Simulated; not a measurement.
Problem. Coherent X-ray form factor from a spherical all-electron density. Calculated with a radial shooting solver on a logarithmic mesh with Libxc functionals: scalar-relativistic Kohn-Sham, PBE, spin-polarised, spherical densities, finite nucleus; Fermi nuclear charge, rms radius of each element as measured or else 0.836 A^(1/3) + 0.57 fm.

| sin(theta)/lambda (1/angstrom) | f0 (electrons) |
|---|---|
| 0.05 | 61.922 |
| 0.1 | 61.690 |
| 0.15 | 61.306 |
| 0.2 | 60.776 |
| 0.25 | 60.104 |
| 0.3 | 59.299 |
| 0.4 | 57.328 |
| 0.5 | 54.946 |
| 0.6 | 52.251 |
| 0.8 | 46.313 |
| 1 | 40.240 |
| 1.25 | 33.267 |
| 1.5 | 27.489 |
| 2 | 19.746 |

The species is in the configuration that NIST lists as its ground one. Which atom or ion scatters so?

Solution. The fermium ion Fm38+, [Kr] 4d10 4f14 5s2. Extrapolating in s^2 from the first two rows gives f0(0) = 62.0, near the electron count 62; among species with that count, the fall with angle is slower the higher Z, and the table is that of Z = 100; from so few rows the species is fixed only to a neighbour or two.

The calculation behind this took 0.25 s (wall time) on one thread (processor not recorded).
